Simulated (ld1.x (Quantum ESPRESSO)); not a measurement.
How hard is this Ga (Z = 31) TM potential?

```
Element                 : gallium
Generator               : ld1.x (Quantum ESPRESSO) 7.5
Type                    : norm-conserving Troullier–Martins (Kleinman–Bylander form)
Functional              : LDA (PZ)
Relativity              : fully relativistic
Frozen core             : [Ar] 3d10
Valence charge          : 3
Reference configuration : 4s2 4p0.5 (charge +0.5)
Partial waves           : 4p (bound): rc 2.20 bohr; 4s (bound): rc 1.50 bohr
Local potential         : the s channel
Core correction         : none
```

Open shells are filled in proportion to 2j + 1 (rel_dist='average').

The pseudo-atom Hamiltonian at the reference potential is diagonalised in spherical Bessel functions j_l(qr) that vanish at 20 bohr, with q² up to the cutoff. All-electron valence levels (Ry): 4p1/2 -0.4354, 4p3/2 -0.4244, 4s -0.9335.

Q: How do the lowest levels (Ry) of each channel move with the cutoff, and are there ghosts?

A:

```json
{"cutoff (Ry)": "8", "p1/2 #1": "-0.4281", "p3/2 #1": "-0.4192", "s #1": "-0.9059", "s #2": "-0.1400", "d #1": "-0.0519", "d #2": "0.0297", "f #1": "0.0326", "Σ f·Δε (mRy)": "58.2"}
{"cutoff (Ry)": "10", "p1/2 #1": "-0.4309", "p3/2 #1": "-0.4210", "s #1": "-0.9185", "s #2": "-0.1419", "d #1": "-0.0519", "d #2": "0.0297", "f #1": "0.0326", "Σ f·Δε (mRy)": "31.8"}
{"cutoff (Ry)": "15", "p1/2 #1": "-0.4349", "p3/2 #1": "-0.4240", "s #1": "-0.9239", "s #2": "-0.1428", "d #1": "-0.0519", "d #2": "0.0296", "f #1": "0.0326", "Σ f·Δε (mRy)": "19.3"}
{"cutoff (Ry)": "21", "p1/2 #1": "-0.4353", "p3/2 #1": "-0.4243", "s #1": "-0.9259", "s #2": "-0.1430", "d #1": "-0.0521", "d #2": "0.0295", "f #1": "0.0326", "Σ f·Δε (mRy)": "15.3"}
{"cutoff (Ry)": "25", "p1/2 #1": "-0.4353", "p3/2 #1": "-0.4243", "s #1": "-0.9280", "s #2": "-0.1433", "d #1": "-0.0521", "d #2": "0.0294", "f #1": "0.0326", "Σ f·Δε (mRy)": "11.1"}
{"cutoff (Ry)": "30", "p1/2 #1": "-0.4354", "p3/2 #1": "-0.4244", "s #1": "-0.9308", "s #2": "-0.1436", "d #1": "-0.0521", "d #2": "0.0294", "f #1": "0.0326", "Σ f·Δε (mRy)": "5.3"}
{"cutoff (Ry)": "40", "p1/2 #1": "-0.4354", "p3/2 #1": "-0.4244", "s #1": "-0.9326", "s #2": "-0.1439", "d #1": "-0.0521", "d #2": "0.0294", "f #1": "0.0326", "Σ f·Δε (mRy)": "1.8"}
{"cutoff (Ry)": "50", "p1/2 #1": "-0.4354", "p3/2 #1": "-0.4244", "s #1": "-0.9327", "s #2": "-0.1439", "d #1": "-0.0521", "d #2": "0.0294", "f #1": "0.0326", "Σ f·Δε (mRy)": "1.5"}
{"cutoff (Ry)": "55", "p1/2 #1": "-0.4354", "p3/2 #1": "-0.4244", "s #1": "-0.9329", "s #2": "-0.1439", "d #1": "-0.0521", "d #2": "0.0294", "f #1": "0.0326", "Σ f·Δε (mRy)": "1.2"}
{"cutoff (Ry)": "60", "p1/2 #1": "-0.4354", "p3/2 #1": "-0.4244", "s #1": "-0.9331", "s #2": "-0.1439", "d #1": "-0.0521", "d #2": "0.0294", "f #1": "0.0326", "Σ f·Δε (mRy)": "0.8"}
{"cutoff (Ry)": "80", "p1/2 #1": "-0.4354", "p3/2 #1": "-0.4244", "s #1": "-0.9334", "s #2": "-0.1440", "d #1": "-0.0521", "d #2": "0.0294", "f #1": "0.0326", "Σ f·Δε (mRy)": "0.2"}
{"cutoff (Ry)": "400", "p1/2 #1": "-0.4354", "p3/2 #1": "-0.4244", "s #1": "-0.9335", "s #2": "-0.1440", "d #1": "-0.0521", "d #2": "0.0294", "f #1": "0.0326", "Σ f·Δε (mRy)": "0.0"}
```

Result: no extra level below or beside the all-electron valence levels (p1/2, p3/2, s, d, f tested); 10 mRy is reached at 30 Ry and 1 mRy at 60 Ry.

Time and hardware: the run behind this took 0.91 s (wall time) on one thread (processor not recorded).
